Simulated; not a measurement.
Species: the americium ion Am3+. Configuration: [Hg] 5f6 6p5 7p1 (not the ground configuration). Method: scalar-relativistic Kohn-Sham, SOGGA, spin-polarised, spherical densities, finite nucleus; open shells are filled with parallel spins first (spin-orbit coupling, left out, can overturn this in heavy ions); Fermi nuclear charge, rms radius 5.9048 fm; computed with a radial shooting solver on a logarithmic mesh with Libxc functionals.

Local quantities along the radius. ELF = 1/(1 + alpha^2) is the electron localisation function; alpha = (tau - tau_W)/tau_unif compares the Pauli kinetic energy density with that of the uniform gas (summed over spins); 4 pi r^2 rho is in e/bohr. tau is taken from the large components.

| r (bohr) | ELF | alpha | 4 pi r^2 rho |
|---|---|---|---|
| 0.001165 | 1.000 | 0.02228 | 31.54 |
| 0.001367 | 0.999 | 0.02448 | 38.24 |
| 0.001604 | 0.999 | 0.02724 | 46.04 |
| 0.001882 | 0.999 | 0.03075 | 54.97 |
| 0.002191 | 0.999 | 0.03504 | 64.47 |
| 0.002572 | 0.998 | 0.04093 | 75.44 |
| 0.003018 | 0.998 | 0.04885 | 87.15 |
| 0.003542 | 0.996 | 0.05974 | 99.18 |
| 0.004156 | 0.994 | 0.07509 | 110.9 |
| 0.004877 | 0.991 | 0.09732 | 121.6 |
| 0.005678 | 0.984 | 0.1285 | 130.0 |
| 0.006663 | 0.969 | 0.1783 | 136.1 |
| 0.007819 | 0.938 | 0.2563 | 138.6 |
| 0.009176 | 0.874 | 0.3800 | 137.5 |
| 0.01077 | 0.753 | 0.5721 | 133.1 |
| 0.01264 | 0.583 | 0.8466 | 127.2 |
| 0.01471 | 0.431 | 1.149 | 122.5 |
| 0.01726 | 0.344 | 1.380 | 121.6 |
| 0.02026 | 0.350 | 1.363 | 127.4 |
| 0.02377 | 0.443 | 1.122 | 140.7 |
| 0.0279 | 0.584 | 0.8437 | 159.3 |
| 0.03248 | 0.695 | 0.6620 | 176.7 |
| 0.03811 | 0.745 | 0.5853 | 187.6 |
| 0.04473 | 0.714 | 0.6326 | 185.8 |
| 0.05249 | 0.590 | 0.8331 | 172.2 |
| 0.06159 | 0.422 | 1.170 | 155.9 |
| 0.07228 | 0.350 | 1.362 | 149.3 |
| 0.08415 | 0.428 | 1.157 | 157.8 |
| 0.09875 | 0.596 | 0.8230 | 175.0 |
| 0.1159 | 0.699 | 0.6568 | 182.4 |
| 0.136 | 0.663 | 0.7131 | 167.0 |
| 0.1596 | 0.471 | 1.060 | 136.7 |
| 0.1873 | 0.314 | 1.479 | 115.4 |
| 0.218 | 0.392 | 1.246 | 117.1 |
| 0.2558 | 0.612 | 0.7966 | 130.6 |
| 0.3002 | 0.715 | 0.6320 | 130.3 |
| 0.3523 | 0.659 | 0.7199 | 105.9 |
| 0.4135 | 0.452 | 1.102 | 72.79 |
| 0.4813 | 0.305 | 1.510 | 51.88 |
| 0.5648 | 0.411 | 1.197 | 44.71 |
| 0.6629 | 0.611 | 0.7976 | 42.42 |
| 0.7779 | 0.631 | 0.7641 | 36.43 |
| 0.9128 | 0.524 | 0.9527 | 27.51 |
| 1.071 | 0.436 | 1.138 | 19.86 |
| 1.247 | 0.457 | 1.090 | 14.97 |
| 1.463 | 0.539 | 0.9256 | 11.07 |
| 1.717 | 0.558 | 0.8901 | 7.399 |
| 2.015 | 0.428 | 1.155 | 4.166 |
| 2.365 | 0.174 | 2.181 | 1.980 |
| 2.775 | 0.055 | 4.130 | 0.9281 |
| 3.231 | 0.079 | 3.404 | 0.5773 |
| 3.792 | 0.257 | 1.700 | 0.4262 |
| 4.45 | 0.373 | 1.295 | 0.2713 |
| 5.222 | 0.268 | 1.652 | 0.1266 |
| 6.128 | 0.100 | 2.999 | 0.04139 |
| 7.191 | 0.018 | 7.484 | 0.008811 |
| 8.371 | 0.002 | 24.43 | 0.001279 |

On this mesh the ELF has minima near r = 0.017, 0.072, 0.19, 0.48, 1.1, 2.8 bohr, which separate the shells, and maxima near 0.038 (0.74), 0.12 (0.70), 0.30 (0.71), 0.78 (0.63), 1.7 (0.56), 4.4 (0.37).

Self-consistent cycle (total energy in hartree, residual of the potential): 1: -30330.79285, 2e+01; 2: -30352.37583, 1e+01; 3: -30356.09885, 1e+00; 4: -30355.56012, 7e-01; 5: -30355.63407, 2e-01; 6: -30355.65108, 5e-02; 7: -30355.65227, 2e-03; 8: -30355.65228, 2e-03; 9: -30355.65230, 2e-04; 10: -30355.65230, 1e-04; 11: -30355.65230, 1e-05; 12: -30355.65230, 8e-06; 13: -30355.65230, 2e-08; 14: -30355.65230, 8e-09.

Timing: the calculation behind this took 0.48 s of wall time on one thread of Arm Neoverse N1. The host was shared with other jobs, which can slow a run.
